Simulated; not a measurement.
Program: an electronic-structure code.

Input file:

```yaml
crystal:
  periodic: [false, false, false]
  atoms:
    - { symbol: Si, position_ang: [-1.143, -1.064622, -0.599113] }
    - { symbol: Cl, position_ang: [0.716052, -2.150916, -0.121304] }
    - { symbol: H, position_ang: [-1.738911, -1.883364, -1.629699] }
    - { symbol: H, position_ang: [-1.823472, -1.161473, 0.671132] }
    - { symbol: "N", position_ang: [-0.85236, 0.545137, -1.029686] }
    - { symbol: H, position_ang: [0.115147, 2.042074, 1.332247] }
    - { symbol: O, position_ang: [0.661566, 1.773118, 0.525138] }
    - { symbol: H, position_ang: [1.589512, -0.843261, 0.873478] }
    - { symbol: F, position_ang: [1.942384, -0.056376, 1.392881] }
    - { symbol: H, position_ang: [-0.51482, 0.651091, -2.007932] }
    - { symbol: H, position_ang: [-0.212484, 1.158025, -0.335416] }
    - { symbol: H, position_ang: [1.260386, 0.99067, 0.928376] }
basis:
  gaussian: { orbitals: STO-3G }
hamiltonian:
  xc: pbe0
  dispersion: d4
neb:
  order_check: false
  images: 7
  f_tol: 0.05
  max_iterations: 8
  final_atoms:
    - { symbol: Si, position_ang: [-0.82246081, -0.32851797, -0.36304595] }
    - { symbol: Cl, position_ang: [1.86554093, -2.74674253, 0.62298916] }
    - { symbol: H, position_ang: [-0.83069189, -1.4602729, -1.26162595] }
    - { symbol: H, position_ang: [-1.64783173, -0.47115614, 0.81299784] }
    - { symbol: "N", position_ang: [-1.01878797, 1.12181197, -1.22710009] }
    - { symbol: H, position_ang: [0.81830811, 0.75682276, 1.63433492] }
    - { symbol: O, position_ang: [0.79891345, -0.23024832, 0.33308329] }
    - { symbol: H, position_ang: [1.32753386, -1.4040246, 0.52307431] }
    - { symbol: F, position_ang: [0.69516544, 1.46544095, 2.32064861] }
    - { symbol: H, position_ang: [-1.13323737, 1.12400529, -2.24916739] }
    - { symbol: H, position_ang: [-1.44638719, 1.95366846, -0.79864116] }
    - { symbol: H, position_ang: [1.39393518, 0.21931603, -0.34744559] }
  initial_path:
    images:
      - { positions_ang: [[-1.143, -1.064622, -0.599113], [0.716052, -2.150916, -0.121304], [-1.738911, -1.883364, -1.629699], [-1.823472, -1.161473, 0.671132], [-0.85236, 0.545137, -1.029686], [0.115147, 2.042074, 1.332247], [0.661566, 1.773118, 0.525138], [1.589512, -0.843261, 0.873478], [1.942384, -0.056376, 1.392881], [-0.51482, 0.651091, -2.007932], [-0.212484, 1.158025, -0.335416], [1.260386, 0.99067, 0.928376]] }
      - { positions_ang: [[-1.02240348, -0.90565577, -0.58058843], [0.75319083, -2.13876748, 0.03927344], [-1.3555631, -1.70415596, -1.64531781], [-1.72315122, -1.04689219, 0.67349319], [-0.99783727, 0.62424009, -1.11237578], [0.38270178, 1.66475823, 1.34552034], [0.67626484, 1.55228018, 0.45857044], [1.56323146, -0.91862354, 1.11651966], [1.87122177, -0.05700739, 1.62512915], [-0.86726129, 0.67538854, -2.06310602], [-0.59313631, 1.29057864, -0.47008679], [1.31274199, 0.96395964, 0.61307063]] }
      - { positions_ang: [[-0.90180696, -0.74668953, -0.56206386], [0.79032967, -2.12661896, 0.19985088], [-0.97221521, -1.52494791, -1.66093663], [-1.62283044, -0.93231138, 0.67585437], [-1.14331454, 0.70334317, -1.19506557], [0.65025656, 1.28744246, 1.35879367], [0.69096368, 1.33144235, 0.39200288], [1.53695092, -0.99398608, 1.35956132], [1.80005955, -0.05763878, 1.85737729], [-1.21970258, 0.69968608, -2.11828004], [-0.97378863, 1.42313228, -0.60475759], [1.36509798, 0.93724928, 0.29776526]] }
      - { positions_ang: [[-0.78121044, -0.5877233, -0.54353929], [0.8274685, -2.11447044, 0.36042832], [-0.58886731, -1.34573987, -1.67655544], [-1.52250967, -0.81773057, 0.67821556], [-1.2887918, 0.78244626, -1.27775535], [0.91781134, 0.9101267, 1.37206701], [0.70566252, 1.11060453, 0.32543532], [1.51067038, -1.06934862, 1.60260298], [1.72889732, -0.05827017, 2.08962544], [-1.57214387, 0.72398363, -2.17345406], [-1.35444094, 1.55568592, -0.73942838], [1.41745397, 0.91053893, -0.0175401]] }
      - { positions_ang: [[-0.66061392, -0.42875706, -0.52501472], [0.86460734, -2.10232192, 0.52100576], [-0.20551942, -1.16653182, -1.69217426], [-1.42218889, -0.70314976, 0.68057674], [-1.43426907, 0.86154935, -1.36044513], [1.18536611, 0.53281093, 1.38534034], [0.72036137, 0.88976671, 0.25886776], [1.48438984, -1.14471116, 1.84564464], [1.65773509, -0.05890157, 2.32187359], [-1.92458516, 0.74828117, -2.22862808], [-1.73509325, 1.68823957, -0.87409917], [1.46980997, 0.88382857, -0.33284547]] }
      - { positions_ang: [[-0.70107564, -0.40369729, -0.48452253], [1.11484073, -2.26342707, 0.54650161], [-0.36181254, -1.23996709, -1.58453718], [-1.4785996, -0.64515136, 0.71368202], [-1.3303988, 0.926615, -1.32710887], [1.09360161, 0.58881389, 1.44758899], [0.73999939, 0.60976295, 0.27742164], [1.44517584, -1.20953952, 1.51500206], [1.41709268, 0.32218406, 2.32156735], [-1.72674822, 0.8422122, -2.23376291], [-1.66291674, 1.75459679, -0.85523467], [1.45084127, 0.71770043, -0.3364955]] }
      - { positions_ang: [[-0.74153736, -0.37863752, -0.44403034], [1.36507413, -2.42453222, 0.57199746], [-0.51810566, -1.31340236, -1.47690011], [-1.53501031, -0.58715295, 0.74678729], [-1.22652852, 0.99168066, -1.29377261], [1.00183711, 0.64481684, 1.50983763], [0.75963741, 0.32975919, 0.29597552], [1.40596185, -1.27436788, 1.18435948], [1.17645027, 0.70326969, 2.3212611], [-1.52891127, 0.93614323, -2.23889774], [-1.59074022, 1.82095401, -0.83637017], [1.43187257, 0.5515723, -0.34014553]] }
      - { positions_ang: [[-0.78199909, -0.35357775, -0.40353815], [1.61530753, -2.58563738, 0.59749331], [-0.67439877, -1.38683763, -1.36926303], [-1.59142102, -0.52915454, 0.77989257], [-1.12265825, 1.05674631, -1.26043635], [0.91007261, 0.7008198, 1.57208628], [0.77927543, 0.04975544, 0.31452941], [1.36674785, -1.33919624, 0.8537169], [0.93580786, 1.08435532, 2.32095486], [-1.33107432, 1.03007426, -2.24403257], [-1.51856371, 1.88731124, -0.81750567], [1.41290388, 0.38544417, -0.34379556]] }
      - { positions_ang: [[-0.82246081, -0.32851797, -0.36304595], [1.86554093, -2.74674253, 0.62298916], [-0.83069189, -1.4602729, -1.26162595], [-1.64783173, -0.47115614, 0.81299784], [-1.01878797, 1.12181197, -1.22710009], [0.81830811, 0.75682276, 1.63433492], [0.79891345, -0.23024832, 0.33308329], [1.32753386, -1.4040246, 0.52307431], [0.69516544, 1.46544095, 2.32064861], [-1.13323737, 1.12400529, -2.24916739], [-1.44638719, 1.95366846, -0.79864116], [1.39393518, 0.21931603, -0.34744559]] }
  n_images: 5
```

Run as:

```bash
$ dft run input.yaml --threads 1 --pin off --max-ram 2048MiB --backend cpu --events-out ev --progress --plain --runs-dir out
```

What happens when this is run?

The input was rejected before any iteration.

```
Error: YAML parse error: error: line 50 column 3: unknown field `n_images`, expected one of images, spring, climbing, order_check, relax_end_points, f_tol, exx_force_gate, max_iterations, max_displacement, density_extrapolation, optimiser, initial_path, freeze_fraction, magnetization_jump, magnetization_bend, levels_near_fermi, parallel_images, constraints, final_atoms
  --> <input>:50:3
   |
48 |       - { positions_ang: [[-0.78199909, -0.35357775, -0.40353815], …
49 |       - { positions_ang: [[-0.82246081, -0.32851797, -0.36304595], …
50 |   n_images: 5
   |   ^ unknown field `n_images`, expected one of images, spring, climbing, order_check, relax_end_points, f_tol, exx_force_gate, max_iterations, max_displacement, density_extrapolation, optimiser, initial_path, freeze_fraction, magnetization_jump, magnetization_bend, levels_near_fermi, parallel_images, constraints, final_atoms
```

Run time: the PBE0-D4/STO-3G path search behind this (12 atoms in its input) lasted 0.05 s of wall time on one thread of Intel Xeon at 2.5 GHz (Skylake/Cascade Lake). The host was shared with other jobs. The program was a development build.
